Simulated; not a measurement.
Reaction (redistribution): `[NH2][SnH2][Cl]` + `[SiH3]C[SiH2]Br` → `[NH2][SnH2][CH2][SiH3]` + `Cl[SiH2]Br`

Isolated molecules relaxed with PBE0-D4/def2-TZVP; ΔE leaves out vibrations. CCSD(T)/CBS is the MP2 limit (def2-TZVPP, def2-QZVPP) plus CCSD(T) − MP2 in def2-TZVPP, frozen cores. DFT in def2-TZVPP. B3LYP here is the variant with VWN-RPA as its local correlation; programs differ in this. def2 core potentials past Kr. For Br, Sn outer-core shells are correlated without core-valence functions, which leaves a few kJ/mol of doubt a bond. Scalar relativity is left out up to krypton. Each species was taken in one conformer, which may not be the lowest.

```tsv
level	ΔE (kJ/mol)	difference from CCSD(T)/CBS
PBE0-D4	32.7	5.6
B3LYP-D4	33.7	6.6
B2PLYP	32.4	5.3
PBE	33.2	6.1
PBE0	34.5	7.4
HF/def2-TZVPP	45.2	18.1
SCS-MP2/def2-QZVPP	27.0	-0.1
HF/CBS(def2)	45.9	18.8
MP2/CBS(def2)	24.1	-3.0
CCSD/CBS(def2)	29.4	2.3
CCSD(T)/CBS	27.1	0
```

Largest T1 diagnostic among the species: 0.012.

The D4 term adds −3.4 kJ/mol with B3LYP and −1.8 kJ/mol with PBE0; it sums over pairs of atoms, weighted by their polarisabilities, and B3LYP, whose exchange is more repulsive, gets the larger term. In def2-TZVPP, CCSD(T) changes the Hartree–Fock value by −19.6 kJ/mol (the triples alone add −2.2 kJ/mol) and MP2 changes it by −22.6 kJ/mol.

CCSD(T)/CBS has its own doubt, a few kJ/mol and more with outer-core shells, so smaller differences from it don't rank the levels.

Wall-clock times of runs on species here (5 to 13 atoms): PBE0-D4/def2-TZVPP single point (4 runs), 2.1 to 4.2 s each on 2 to 4 threads; CCSD(T)/def2-TZVPP single point (4 runs), 2.3 s to 6 min each on 2 to 4 threads, plus one NVIDIA H100 GPU for one of the runs. They ran on various AMD EPYC and Arm Neoverse processors (where recorded). Some hosts and some GPUs were shared, and the program was a development build.
